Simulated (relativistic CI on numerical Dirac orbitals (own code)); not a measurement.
These numbers are calculated, not measured: Dirac-Coulomb-Breit CI, separate exchange-only KLI orbitals for each configuration, model QED (radiative potential, 1s self-energy scaled to tabulated hydrogen-like ionisation energies up to Z = 110 and extrapolated), unscaled Slater integrals (own radial code, finite nucleus).

The strongest absorption lines from the ground level of an ion, among the configurations computed and to levels below about 1680 eV (vacuum wavelength in nm, gf): 1.4654 (0.18), 2.2497 (1.6), 2.5660 (3.3), 5.0961 (3.3), 7.1623 (0.069).

Question: Which ion is it?
A. Fl⁴⁴⁺
B. Sg³⁸⁺
C. Og⁵⁰⁺
D. Fl⁴⁶⁺

Answer: D. Fl⁴⁶⁺ has 68 electrons and the ground level 5s²5p⁶ ¹S0; the strongest line goes to 5s²5p⁵5d ³D°1. The pattern of lines fixes the number of electrons, and along that sequence the line energies rise steadily with the charge (about as its square where n changes within one kind of shell, about linearly where n is kept but much faster in heavy ions where fine structure, which grows about as Z⁴, sets the gap, and irregularly where shells cross), which fixes Z. Configurations outside the model, such as inner-shell arrays, can give stronger lines. At this charge energies of transitions that change n are usually good to better than 1 %, and those within a shell (Δn = 0) to a few per cent.

LS names give the leading component of a level, which can be under half, so a name can repeat, a term be missing and a line seem to break the LS rules.

Run time: the run behind this took 1.4 s on one thread of Arm Neoverse V1. The host was shared, so the time is rough.
